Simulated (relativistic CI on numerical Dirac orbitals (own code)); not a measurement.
# Inner-shell lines of Ba XLVI

Computed by Dirac-Coulomb-Breit CI, separate exchange-only KLI orbitals for each configuration, model QED (radiative potential, 1s self-energy scaled to tabulated hydrogen-like ionisation energies), unscaled Slater integrals (own radial code, finite nucleus).

CI space (outside the closed core 1s2 2s2): 2p6 3s, 2p5 3s2, 2p5 3s 3d, 2p5 3s 4s, 2p5 3s 3p, 2p6 3p, 2p5 3p 4s. Levels of other configurations are missing.

The table holds the strongest lines. The upper levels have an inner-shell vacancy. Auger decay, open to those above the ionisation limit, is not computed, and radiative decays to configurations outside the model are missing too. Absolute energies can be off by a few tenths of a per cent, so close lines can change order. LS names give the leading component, which can be well under half, for lower levels too. Brackets number the levels in order of energy.

```tsv
E (eV)	Upper	Lower	A (s⁻¹)	gA (s⁻¹)
4510.4	2p5 3s 3p 4P_3/2 [5]	2p6 3p 2P°_1/2 [2]	3.39e+12	1.36e+13
4514.3	2p5 3s 3p 2P_3/2 [10]	2p6 3p 2P°_3/2 [3]	1.93e+13	7.71e+13
4518.3	2p5 3s 3p 4P_5/2 [11]	2p6 3p 2P°_3/2 [3]	1.35e+13	8.08e+13
4523.6	2p5 3s 3p 2D_3/2 [7]	2p6 3p 2P°_1/2 [2]	2.71e+13	1.08e+14
4526.4	2p5 3s 3p 2P_1/2 [8]	2p6 3p 2P°_1/2 [2]	3.10e+13	6.20e+13
4527.0	2p5 3s 3p 2P_1/2 [12]	2p6 3p 2P°_3/2 [3]	2.81e+13	5.61e+13
4538.1	2p5 3s2 2P°_3/2 [4]	2p6 3s 2S_1/2 [1]	2.98e+13	1.19e+14
4543.2	2p5 3s 3p 2D_5/2 [13]	2p6 3p 2P°_3/2 [3]	1.72e+13	1.03e+14
4548.6	2p5 3s 3p 2P_3/2 [14]	2p6 3p 2P°_3/2 [3]	1.20e+13	4.79e+13
4864.7	2p5 3s 3d 2P°_1/2 [20]	2p6 3s 2S_1/2 [1]	2.09e+13	4.19e+13
4891.5	2p5 3s 3d 2D°_3/2 [27]	2p6 3s 2S_1/2 [1]	5.45e+12	2.18e+13
4903.6	2p5 3s 3p 4P_3/2 [35]	2p6 3p 2P°_3/2 [3]	4.77e+12	1.91e+13
4906.5	2p5 3s 3p 2D_5/2 [36]	2p6 3p 2P°_3/2 [3]	1.27e+13	7.64e+13
4912.7	2p5 3s 3p 4D_3/2 [33]	2p6 3p 2P°_1/2 [2]	1.26e+13	5.04e+13
4913.5	2p5 3s 3d 2P°_1/2 [29]	2p6 3s 2S_1/2 [1]	7.50e+14	1.50e+15
4916.0	2p5 3s 3d 2P°_3/2 [30]	2p6 3s 2S_1/2 [1]	7.97e+14	3.19e+15
4933.5	2p5 3s2 2P°_1/2 [31]	2p6 3s 2S_1/2 [1]	5.38e+13	1.08e+14
4936.2	2p5 3s 3p 2D_3/2 [37]	2p6 3p 2P°_3/2 [3]	8.14e+12	3.26e+13
4936.4	2p5 3s 3p 2P_1/2 [38]	2p6 3p 2P°_3/2 [3]	1.07e+13	2.14e+13
4942.6	2p5 3s 3p 4P_1/2 [34]	2p6 3p 2P°_1/2 [2]	9.56e+12	1.91e+13
5269.1	2p5 3s 3d 2P°_1/2 [41]	2p6 3s 2S_1/2 [1]	5.44e+14	1.09e+15
5270.0	2p5 3s 3d 4D°_3/2 [42]	2p6 3s 2S_1/2 [1]	4.32e+14	1.73e+15
5287.3	2p5 3s 3d 2D°_3/2 [46]	2p6 3s 2S_1/2 [1]	1.08e+14	4.33e+14
6205.0	2p5 3p 4s 2P_3/2 [56]	2p6 3p 2P°_3/2 [3]	3.48e+12	1.39e+13
6205.5	2p5 3p 4s 2P_1/2 [53]	2p6 3p 2P°_1/2 [2]	1.21e+13	2.42e+13
6206.6	2p5 3p 4s 2P_1/2 [57]	2p6 3p 2P°_3/2 [3]	7.81e+12	1.56e+13
6206.6	2p5 3p 4s 2D_3/2 [54]	2p6 3p 2P°_1/2 [2]	1.19e+13	4.76e+13
6207.5	2p5 3p 4s 2D_5/2 [58]	2p6 3p 2P°_3/2 [3]	1.10e+13	6.62e+13
6210.2	2p5 3s 4s 2P°_3/2 [48]	2p6 3s 2S_1/2 [1]	8.18e+12	3.27e+13
6213.6	2p5 3s 4s 2P°_1/2 [49]	2p6 3s 2S_1/2 [1]	1.02e+13	2.04e+13
6215.6	2p5 3p 4s 2P_3/2 [60]	2p6 3p 2P°_3/2 [3]	8.47e+12	3.39e+13
6596.1	2p5 3p 4s 4D_3/2 [66]	2p6 3p 2P°_1/2 [2]	4.85e+12	1.94e+13
6600.3	2p5 3p 4s 2D_5/2 [69]	2p6 3p 2P°_3/2 [3]	4.78e+12	2.87e+13
6602.1	2p5 3s 4s 4P°_3/2 [63]	2p6 3s 2S_1/2 [1]	4.09e+12	1.64e+13
6602.9	2p5 3p 4s 2D_3/2 [71]	2p6 3p 2P°_3/2 [3]	3.16e+12	1.26e+13
```

Cost: the calculation behind this took 0.34 s of wall time on one thread (processor not recorded).
